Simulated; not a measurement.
Reaction (ligand exchange at the Si–S bond): `O[SiH2]S[SiH](Cl)Cl` + `CN[SiH2]F` → `CN([SiH2]O)[SiH2]F` + `S[SiH](Cl)Cl`

Calculated with an electronic-structure code (gas phase, PBE0-D4/def2-TZVP geometries, no zero-point term in ΔE). CBS: MP2 limit from def2 TZ/QZ plus the TZ coupled-cluster correction, frozen cores. DFT in def2-TZVPP. B3LYP here is the variant with VWN-RPA as its local correlation; programs differ in this. Each species was taken in one conformer, which may not be the lowest.

`O[SiH2]S[SiH](Cl)Cl`:

Z-matrix (Å, degrees):
```
Si
S 1 2.156
O 1 1.633 2 112.9
H 1 1.486 2 106.7 3 -123.6
H 1 1.475 2 106.1 3 116.5
Si 2 2.103 1 96.4 3 88.5
H 3 0.960 1 116.9 2 -60.0
Cl 6 2.060 2 111.2 1 -53.7
Cl 6 2.035 2 108.1 1 -173.0
H 6 1.473 2 113.6 1 66.0
```

`CN[SiH2]F`:

Cartesian coordinates in Å:
```
C 1.141 0.397 -0.723
N 0.363 -0.497 0.109
Si -1.243 -0.248 0.586
F -1.437 0.836 1.755
H 1.801 1.052 -0.144
H 1.752 -0.161 -1.438
H 0.468 1.035 -1.301
H 0.915 -1.177 0.607
H -1.763 -1.526 1.120
H -1.998 0.289 -0.569
```

`CN([SiH2]O)[SiH2]F`:

Cartesian coordinates in Å:
```
C -0.684 -0.091 -1.431
N 0.150 0.112 -0.241
Si -0.584 0.939 1.087
O -1.877 0.148 1.725
Si 1.690 -0.622 -0.196
F 1.600 -2.198 0.091
H -1.284 0.801 -1.635
H -1.367 -0.937 -1.314
H -0.061 -0.277 -2.310
H -1.165 2.213 0.604
H 0.488 1.137 2.093
H -1.718 -0.694 2.154
H 2.327 -0.499 -1.528
H 2.485 -0.032 0.901
```

`S[SiH](Cl)Cl`:

Cartesian coordinates in Å:
```
S -0.562 0.697 1.473
Si -0.086 -0.228 -0.366
Cl -1.810 -0.230 -1.448
Cl 1.372 0.785 -1.375
H 0.699 0.592 1.931
H 0.389 -1.615 -0.214
```

CCSD(T)/CBS gives +1.8 kcal/mol.

(1) Another level gave +3.0 kcal/mol. Which?
A. PBE/def2-TZVPP
B. B3LYP/def2-TZVPP
C. r2SCAN/def2-TZVPP
D. HF/def2-TZVPP

Largest T1 diagnostic among the species: 0.012.

Results:

(1) C. r2SCAN 3.0, HF/def2-TZVPP -0.1, PBE 4.0, B3LYP 1.6 kcal/mol.

CCSD(T)/CBS has its own doubt, a few kJ/mol and more with outer-core shells, so smaller differences from it don't rank the levels.

Wall-clock times of runs on species here (6 to 14 atoms): PBE0-D4/def2-TZVPP single point (4 runs), 2.1 to 6.5 s each on 2 threads, plus one NVIDIA H100 GPU for 2 of the runs; CCSD(T)/def2-TZVPP single point (4 runs), 8 to 62 s each on 2 threads, plus one NVIDIA H100 GPU for 3 of the runs; PBE0-D4/def2-TZVP relaxation (4 runs), 17 to 44 s each on 2 threads, plus one NVIDIA H100 GPU for 2 of the runs; PBE0-D4/def2-TZVP vibrational analysis (3 runs), 68 s to 3.2 min each on 2 threads, plus one NVIDIA H100 GPU for one of the runs. The processor was AMD EPYC 7R13 (where recorded). Some hosts and some GPUs were shared, and the program was a development build.
